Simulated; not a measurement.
Input:

Input:
```yaml
crystal:
  periodic: [false, false, false]
  atoms:
    - {symbol: As, position_ang: [0.01441546, 0.01990738, 0.05382047]}
    - {symbol: H, position_ang: [-0.74881584, -1.03350634, -0.75816386]}
    - {symbol: H, position_ang: [-1.19082544, 1.15022297, -0.50923401]}
    - {symbol: H, position_ang: [1.46393108, -0.77366026, -0.50867770]}
basis:
  gaussian:
    orbitals: def2-TZVP
hamiltonian:
  xc: {name: PBE0}
total_charge: -1
magnetization: {spin_polarized: true, initial_magnetization: 1}
```

Which total energy does the run end on?

-2237.32548 Eh (PBE0/def2-TZVP). The basis has 66 functions.
